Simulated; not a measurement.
Values are calculated unless marked as measured or tabulated.
Neutral livermorium inside a hard spherical wall (all orbitals vanish at R), configuration held at [Rn] 5f14 6d10 7s2 7p4 and not refilled when levels cross. Level of theory: scalar-relativistic Kohn-Sham, PBE, spin-unpolarised, spherical densities, finite nucleus; Fermi nuclear charge, rms radius 6.12 fm (estimated from 0.836 A^(1/3) + 0.57 fm) (a radial shooting solver on a logarithmic mesh with Libxc functionals). Eigenvalues in eV, with the zero of energy where the potential of the charges vanishes at infinity; a dash marks a level that is unbound or too diffuse for the functional's potential to be trusted. A positive occupied level is held by the wall or, in an anion where self-interaction has pushed it up, behind a barrier. The pressure on the wall is -dE/dV.

R (bohr)  E (hartree)  kinetic (hartree)    e(6p)    e(6d)    e(7s)   e(7p)  e(7d, empty)  e(6f, empty)  pressure (GPa)
free      -51645.1738          70715.052  -94.396  -26.408  -21.480  -5.201             -             -               0
20        -51645.1738          70715.052  -94.396  -26.408  -21.480  -5.201             -             -        < 0.0001
12        -51645.1737          70715.053  -94.391  -26.403  -21.475  -5.197         1.232         3.286        0.000862
10        -51645.1733          70715.058  -94.356  -26.369  -21.443  -5.169         1.739         4.441          0.0142
8         -51645.1682          70715.098  -94.120  -26.137  -21.229  -4.975         2.919         6.449           0.243
7         -51645.1554          70715.184  -93.717  -25.745  -20.873  -4.630         4.168         8.048            1.04
5         -51644.9656          70716.178  -90.830  -22.985  -18.439  -1.677        11.448        14.384            24.6
3         -51641.2703          70733.187  -72.812   -6.386   -0.876  26.405        60.860        41.999            1820
2         -51614.0624          70841.311  -21.601   50.660   84.575  153.18        230.43        125.99           43900

Run times: 9 timed runs behind this needed 0.18 to 0.21 s of wall time each (median 0.2 s), on one thread (processor not recorded).
